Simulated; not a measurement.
Program: an electronic-structure code. Geometries: PBE0-D4/def2-TZVP. ΔE: electronic, gas phase. CCSD(T)/CBS is the MP2 limit (def2-TZVPP, def2-QZVPP) plus CCSD(T) − MP2 in def2-TZVPP, frozen cores. Functionals use def2-TZVPP. B3LYP here is the variant with VWN-RPA as its local correlation; programs differ in this. Each species was taken in one conformer, which may not be the lowest.

`C[SiH2]CCCl` + `CCO` → `OCCCCl` + `C[SiH2]C`  (formal exchange of groups at a C–C bond)

`C[SiH2]CCCl`:

Z-matrix (Å, degrees):
```
C
Si 1 1.871
H 1 1.093 2 111.4
H 1 1.093 2 110.9 3 120.5
H 1 1.092 2 110.7 3 -119.8
C 2 1.887 1 111.8 3 -62.6
H 2 1.489 1 110.2 3 177.2
H 2 1.491 1 109.7 3 58.3
C 6 1.507 2 113.1 1 61.4
H 6 1.095 2 108.6 1 -61.1
H 6 1.094 2 108.3 1 -176.5
Cl 9 1.795 6 112.3 2 179.6
H 9 1.090 6 112.1 2 -61.6
H 9 1.090 6 111.9 2 60.7
```

`CCO`:

```xyz
9

C    -0.112    0.301   -0.855
C     0.454   -0.211    0.452
O    -0.409    0.010    1.548
H     0.602    0.158   -1.670
H    -0.347    1.365   -0.782
H    -1.029   -0.234   -1.122
H     1.378    0.318    0.697
H     0.707   -1.277    0.364
H    -1.243   -0.431    1.368
```

`OCCCCl`:

Cartesian coordinates in Å:
```
O 0.426 -0.372 -2.123
C -0.320 -0.303 -0.925
C 0.595 0.233 0.152
C -0.092 0.463 1.475
Cl -0.684 -1.058 2.212
H -0.109 -0.805 -2.792
H -1.186 0.367 -1.037
H -0.698 -1.289 -0.632
H 1.002 1.194 -0.184
H 1.442 -0.446 0.281
H -0.964 1.110 1.371
H 0.588 0.906 2.201
```

`C[SiH2]C`:

Z-matrix (Å, degrees):
```
C
Si 1 1.872
H 1 1.093 2 110.9
H 1 1.092 2 111.0 3 120.0
H 1 1.093 2 110.9 3 -120.0
C 2 1.872 1 111.5 3 60.0
H 2 1.491 1 109.5 3 -178.7
H 2 1.491 1 109.5 3 -61.3
H 6 1.092 2 111.0 1 -180.0
H 6 1.093 2 110.9 1 -60.0
H 6 1.093 2 110.9 1 60.0
```

Q: Is it downhill or uphill in electronic energy at CCSD(T)/CBS, and by how much? (Estimate.)

A: Computed: Downhill: ΔE = -0.08 eV.

Q: What do these levels give: PBE-D4, PBE0-D4, B3LYP-D4, ωB97M-V, PBE, HF/def2-TZVPP, MP2/def2-TZVPP, SCS-MP2/def2-TZVPP, CCSD/def2-TZVPP, HF/def2-QZVPP, HF/CBS(def2), CCSD/CBS(def2)? (Best estimate.)

A: The calculation gave: PBE-D4 -0.05, PBE0-D4 -0.07, B3LYP-D4 -0.06, ωB97M-V -0.09, PBE -0.06, HF/def2-TZVPP -0.10, MP2/def2-TZVPP -0.08, SCS-MP2/def2-TZVPP -0.08, CCSD/def2-TZVPP -0.09, HF/def2-QZVPP -0.10, HF/CBS(def2) -0.10, CCSD/CBS(def2) -0.09 eV.

Largest T1 diagnostic among the species: 0.010.

Wall times of runs on species here (9 to 14 atoms): PBE-D4/def2-TZVPP single point (4 runs), 2.1 to 3.2 s each on 2 to 4 threads; B3LYP-D4/def2-TZVPP single point (4 runs), 2.5 to 6.5 s each on 2 to 4 threads; B97M-V/def2-TZVPP single point (2 runs), 5.5 to 7 s each on 2 threads; PBE0-D4/def2-TZVP relaxation (4 runs), 10 to 26 s each on 2 to 4 threads; MP2/def2-QZVPP single point (4 runs), 15 to 37 s each on 2 to 4 threads; CCSD(T)/def2-TZVPP single point (4 runs), 30 s to 11 min each on 2 to 4 threads. They ran on Arm Neoverse V1 or Arm Neoverse V2 (where recorded). Some hosts were shared, and the program was a development build.
